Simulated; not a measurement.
Values are calculated unless marked as measured or tabulated.
All-electron atom: Cm LXVII in [Ar] 3d10 4s2 (the NIST ground configuration). Level of theory: non-relativistic Kohn-Sham, LDA (Slater exchange, Perdew-Wang correlation), spin-unpolarised, spherical densities, point nucleus; relativity is left out, which matters for an element this heavy (a radial shooting solver on a logarithmic mesh with Libxc functionals).

Unscreened Slater integrals over Kohn-Sham orbitals (hartree).

F0(4s,4s): 2.9681
F0(4s,3d): 3.7539
G2(4s,3d): 0.33884
F0(4s,3p): 3.6588
G1(4s,3p): 0.38465
F0(4s,3s): 3.6152
G0(4s,3s): 0.28915
F0(3d,3d): 6.9671
F2(3d,3d): 3.6096
F4(3d,3d): 2.3368
F0(3d,3p): 6.3376
F2(3d,3p): 3.0217
G1(3d,3p): 3.1087
G3(3d,3p): 2.1089
F0(3d,3s): 6.1089
G2(3d,3s): 2.1823
F0(3p,3p): 5.9700
F2(3p,3p): 3.0107
F0(3p,3s): 5.7820
G1(3p,3s): 3.6802
F0(3s,3s): 5.6306

Timing: the run behind this took 0.06 s of wall time on one thread (processor not recorded).
